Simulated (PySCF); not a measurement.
C3H5, charge +1, singlet, geometry from GFN2-xTB (a state made from the parent by changing its charge), atoms displaced at random by about 0.05 Å a coordinate. Base run: HF/3-21G run with PySCF.

The PySCF input:
```python
from pyscf import gto, scf
from pyscf.geomopt import geometric_solver

mol = gto.M(
    atom='''
C     1.277076   -0.143378    0.271969
C     0.101963   -0.083372    0.117305
C    -1.187859    0.065795   -0.134961
H     1.911496   -1.001081    0.453590
H     1.964455    0.762823    0.140301
H    -1.424398    1.148381   -0.233180
H    -1.550442   -0.412881   -1.230570
H    -1.813672   -0.309135    0.538717
''',
    basis='3-21g',
    charge=1,
    spin=0,
    verbose=3,
)

def method(m):
    mf = scf.RHF(m)
    return mf

conv, mol_eq = geometric_solver.kernel(method(mol), maxsteps=100)
print('optimisation converged:', conv)
print(mol_eq.tostring(format='xyz'))
mf = method(mol_eq)
mf.kernel()
```

Variants of this job, named by their change:

```
change                           ΔE vs base (kJ/mol)  optimiser steps
-------------------------------  -------------------  ---------------
base                                            0.00                7
trust = 0.02                                   -0.02               16
convergence_set = GAU_LOOSE                     0.00                7
convergence_set = GAU_TIGHT                    -0.02               22
convergence_set = GAU_VERYTIGHT                -0.02               22
coordsys = dlc                                  0.00               12
coordsys = hdlc                                 0.02               11
```
